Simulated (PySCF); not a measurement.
Isomers of C6H11FSi.

All values: PBE0/pcSseg-1 (PySCF) at GFN2-xTB geometries, gas phase, one conformer each.

Question: Rank by the highest Hirshfeld charge on any atom, lowest value first.
A. `[CH2:1]=[CH:2][CH2:3][Si:4]1([CH2:5][F:6])[CH2:7][CH2:8]1` with C1–C2–C3–Si4 104°, C2–C3–Si4–C5 175°, C3–Si4–C5–F6 45°
B. `[CH3:1][CH2:2][C@@H:3]1[CH:4]=[CH:5][C@@H:6]([F:7])[SiH2:8]1` with C1–C2–C3–C4 -66°, C2–C3–C4–C5 -114°, C4–C5–C6–F7 -128°, C5–C6–Si8–C3 10°, C2–C3–Si8–C6 111°
C. `[F:1][C@H:2]1[CH2:3][Si@@H:4]([CH:5]2[CH2:6][CH2:7]2)[CH2:8]1` with C3–Si4–C5–C6 -170°, F1–C2–C3–Si4 137°, C2–C3–Si4–C5 -128°, Si4–C5–C6–C7 109°, C3–Si4–C8–C2 13°
D. `[CH2:1]=[CH:2][CH2:3][C@@:4]1([CH2:5][F:6])[CH2:7][SiH2:8]1` with C1–C2–C3–C4 119°, C2–C3–C4–C5 -64°, C3–C4–C5–F6 -71°

Answer: D (+0.301 e), B (+0.344 e), A (+0.358 e), C (+0.376 e).

Question: Rank by LUMO energy, highest first.
A. `[CH3:1][SiH2:2][C:3]1=[CH:4][CH2:5][CH2:6][C@H:7]1[F:8]` with C1–Si2–C3–C4 -108°, C3–C4–C5–C6 -11°, C4–C5–C6–C7 17°, C5–C6–C7–F8 -139°, Si2–C3–C7–C6 -169°
B. `[CH2:1]=[CH:2][CH2:3][C@@:4]1([CH2:5][F:6])[CH2:7][SiH2:8]1` with C1–C2–C3–C4 119°, C2–C3–C4–C5 -64°, C3–C4–C5–F6 -71°
C. `[CH2:1]=[C:2]([F:3])[C@@H:4]1[CH2:5][CH2:6][CH2:7][SiH2:8]1` with C1–C2–C4–C5 -124°, C2–C4–C5–C6 -163°, C4–C5–C6–C7 53°, C5–C6–C7–Si8 -37°, C6–C7–Si8–C4 12°
D. `[F:1][C@H:2]1[CH2:3][Si@@H:4]([CH:5]2[CH2:6][CH2:7]2)[CH2:8]1` with C3–Si4–C5–C6 -170°, F1–C2–C3–Si4 137°, C2–C3–Si4–C5 -128°, Si4–C5–C6–C7 109°, C3–Si4–C8–C2 13°
E. `[CH2:1]=[CH:2][CH2:3][Si:4]1([CH2:5][F:6])[CH2:7][CH2:8]1` with C1–C2–C3–Si4 104°, C2–C3–Si4–C5 175°, C3–Si4–C5–F6 45°

Answer: D (0.79 eV), C (0.48 eV), E (0.11 eV), B (-0.02 eV), A (-0.24 eV).

Question: Rank by HOMO–LUMO gap, highest first.
A. `[F:1][C@H:2]1[CH2:3][Si@@H:4]([CH:5]2[CH2:6][CH2:7]2)[CH2:8]1` with C3–Si4–C5–C6 -170°, F1–C2–C3–Si4 137°, C2–C3–Si4–C5 -128°, Si4–C5–C6–C7 109°, C3–Si4–C8–C2 13°
B. `[CH3:1][SiH2:2][C:3]1=[CH:4][CH2:5][CH2:6][C@H:7]1[F:8]` with C1–Si2–C3–C4 -108°, C3–C4–C5–C6 -11°, C4–C5–C6–C7 17°, C5–C6–C7–F8 -139°, Si2–C3–C7–C6 -169°
C. `[CH2:1]=[CH:2][CH2:3][C@@:4]1([CH2:5][F:6])[CH2:7][SiH2:8]1` with C1–C2–C3–C4 119°, C2–C3–C4–C5 -64°, C3–C4–C5–F6 -71°
D. `[CH3:1][CH2:2][C@@H:3]1[CH:4]=[CH:5][C@@H:6]([F:7])[SiH2:8]1` with C1–C2–C3–C4 -66°, C2–C3–C4–C5 -114°, C4–C5–C6–F7 -128°, C5–C6–Si8–C3 10°, C2–C3–Si8–C6 111°

Answer: A (8.67 eV), D (7.37 eV), B (7.23 eV), C (6.84 eV).

All values together:

```
                      SMILES  μ (D)  HOMO (eV)  LUMO (eV)  lowest IAO charge (e)  highest IAO charge (e)  lowest Hirshfeld charge (e)  highest Hirshfeld charge (e)
      C=CC[C@@]1(CF)C[SiH2]1   1.74      -6.86      -0.02             -0.524 (C)             +0.616 (Si)                   -0.168 (C)                   +0.301 (Si)
     C=C(F)[C@@H]1CCC[SiH2]1   1.77      -6.96       0.48             -0.543 (C)             +0.740 (Si)                   -0.159 (C)                   +0.341 (Si)
        C[SiH2]C1=CCC[C@H]1F   1.82      -7.47      -0.24             -0.716 (C)             +0.763 (Si)                   -0.213 (C)                   +0.337 (Si)
CC[C@@H]1C=C[C@@H](F)[SiH2]1   2.38      -7.43      -0.05             -0.418 (C)             +0.732 (Si)                   -0.138 (F)                   +0.344 (Si)
            C=CC[Si]1(CF)CC1   1.37      -6.78       0.11             -0.537 (C)             +0.930 (Si)                   -0.177 (C)                   +0.358 (Si)
    F[C@H]1C[Si@@H](C2CC2)C1   2.38      -7.87       0.79             -0.573 (C)             +0.893 (Si)                   -0.180 (C)                   +0.376 (Si)
```

Conformers: `[CH2:1]=[CH:2][CH2:3][C@@:4]1([CH2:5][F:6])[CH2:7][SiH2:8]1` with C1–C2–C3–C4 119°, C2–C3–C4–C5 -64°, C3–C4–C5–F6 -71°; `[CH2:1]=[C:2]([F:3])[C@@H:4]1[CH2:5][CH2:6][CH2:7][SiH2:8]1` with C1–C2–C4–C5 -124°, C2–C4–C5–C6 -163°, C4–C5–C6–C7 53°, C5–C6–C7–Si8 -37°, C6–C7–Si8–C4 12°; `[CH3:1][SiH2:2][C:3]1=[CH:4][CH2:5][CH2:6][C@H:7]1[F:8]` with C1–Si2–C3–C4 -108°, C3–C4–C5–C6 -11°, C4–C5–C6–C7 17°, C5–C6–C7–F8 -139°, Si2–C3–C7–C6 -169°; `[CH3:1][CH2:2][C@@H:3]1[CH:4]=[CH:5][C@@H:6]([F:7])[SiH2:8]1` with C1–C2–C3–C4 -66°, C2–C3–C4–C5 -114°, C4–C5–C6–F7 -128°, C5–C6–Si8–C3 10°, C2–C3–Si8–C6 111°; `[CH2:1]=[CH:2][CH2:3][Si:4]1([CH2:5][F:6])[CH2:7][CH2:8]1` with C1–C2–C3–Si4 104°, C2–C3–Si4–C5 175°, C3–Si4–C5–F6 45°; `[F:1][C@H:2]1[CH2:3][Si@@H:4]([CH:5]2[CH2:6][CH2:7]2)[CH2:8]1` with C3–Si4–C5–C6 -170°, F1–C2–C3–Si4 137°, C2–C3–Si4–C5 -128°, Si4–C5–C6–C7 109°, C3–Si4–C8–C2 13°.

Run times: 6 timed runs behind this (PBE0/pcSseg-1 NMR shielding; inputs of 19 atoms) took 35 s to 1.8 min of wall time each (median 68 s), on one thread of various AMD EPYC, Arm Neoverse and Intel Xeon processors. The hosts were shared with other jobs.
